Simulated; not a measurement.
A geometry optimisation was started from the structure below. Hf(OH)4, multiplicity 1.

```xyz
9

Hf     0.0519    -0.2316    -0.0657
O      1.5351    -0.4165    -1.1143
H      2.1414     0.3143    -1.1237
O      0.4511    -0.0003     1.7615
H      0.3575     0.9088     2.0219
O     -0.6297     1.4506    -0.5922
H     -1.0945     1.4005    -1.4307
O     -1.3253    -1.5096    -0.1796
H     -1.4875    -1.9162     0.7227
```
Charge 0, spin multiplicity 1.

The numbers are results of PBE0/def2-TZVP with def2 ECPs, unrestricted, not measurements.

After 20 energy evaluations the energy has fallen by 1.30 eV and the centre is tetrahedral. All four Hf–O and four O–H bonds are kept. The Hf–O–H angles open, which lengthens four non-bonded contacts that at the start were short enough to pass the distance test for a bond: Hf1–H3 (2.40 → 2.83 Å), Hf1–H5 (2.40 → 2.83 Å), Hf1–H7 (2.42 → 2.83 Å), Hf1–H9 (2.41 → 2.83 Å). The end point (S4): minimum.

Final distances Hf1–O2 1.936 Å, Hf1–O4 1.936 Å, Hf1–O6 1.936 Å, Hf1–O8 1.936 Å; angles at Hf1 109, 109, 109, 109, 110, 110°.

No other multiplicity that converged ends lower. At the end point <S²> = 0.00. Spin–orbit coupling is left out, which matters for heavy atoms. Bonds are judged by distance (1.2 times the sum of covalent radii, 1.32 for bridging hydrogen, 1.5 where pieces are held stiffly; atoms across a flat four-ring of two O, N, S or halogen bridges, and doubly bridged s-block atoms, are not joined).
